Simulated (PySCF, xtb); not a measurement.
Ga(H)2(Me)(OH2) (CH7GaO), SMILES O.[GaH2][CH3] (of its parts, which are bonded in the computed structure), neutral, multiplicity 1.

GFN2-xTB (xtb) at its own geometry gives an orbital gap of 6.65 eV and a dipole moment of 4.88 D.

Geometry: ωB97X-D3(BJ)/def2-SVP. The structure was generated by enumeration; whether it is a known compound was not checked.

**Question.** What does PySCF with PBE0/def2-TZVPD give? (Estimate from the structure and the level; the computed values follow.)

**Answer.** gap 6.50 eV (levels -7.35 and -0.85 eV), dipole 3.47 D.
